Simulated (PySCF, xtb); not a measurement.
Ga(H)2(F)(AsH3) (AsFGaH₅), SMILES [AsH3].[F][GaH2] (of its parts, which are bonded in the computed structure), neutral, multiplicity 1.

GFN2-xTB (xtb) at its own geometry gives an orbital gap of 5.41 eV and a dipole moment of 3.77 D.

Geometry optimised at B3LYP-D3(BJ)/def2-SVP. The structure was generated by enumeration; whether it is a known compound was not checked.

Problem. What does PBE/def2-TZVPD in PySCF give? (Estimate from the structure and the level; the computed values follow.)

Solution. gap 5.49 eV (levels -6.93 and -1.44 eV), dipole 3.62 D.
